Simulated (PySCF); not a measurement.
CH3Si, charge +1, singlet, geometry from GFN2-xTB (a state made from the parent by changing its charge). Base run: BLYP/STO-3G (PySCF).

The PySCF input:
```python
from pyscf import gto, scf, dft

mol = gto.Mole()
mol.atom = '''
    C    -1.084175    0.007281   -0.006793
    Si    0.783881   -0.005264    0.004912
    H    -1.488756   -0.601483   -0.825077
    H    -1.482201    1.022178   -0.130998
    H    -1.498325   -0.390682    0.928073
'''
mol.basis = 'sto-3g'
mol.charge = 1
mol.spin = 0
mol.verbose = 4
mol.build()

mf = dft.RKS(mol)
mf.xc = 'blyp'
mf.kernel()
```

Each row names what was changed in the base input (with any setting that the change needs).

```tsv
change	ΔE vs base (µEh)	grid points	electrons on the grid
base	0.0	62728	22.00000
grids.level = 4	0.0	104656	22.00000
grids.radi_method = mura_knowles	0.0	59184	22.00000
grids.level = 7	0.0	323944	22.00000
grids.becke_scheme = stratmann	0.4	62728	22.00000
grids.prune = dft.gen_grid.treutler_prune	0.2	55528	22.00000
grids.level = 1	-14.9	19008	22.00001
grids.prune = dft.gen_grid.sg1_prune	-7.4	25632	22.00000
grids.atom_grid = (30, 110)	808	12328	22.00001
grids.atom_grid = (150, 974)	0.0	402784	22.00000
grids.radi_method = gauss_chebyshev	0.1	60952	22.00000
```
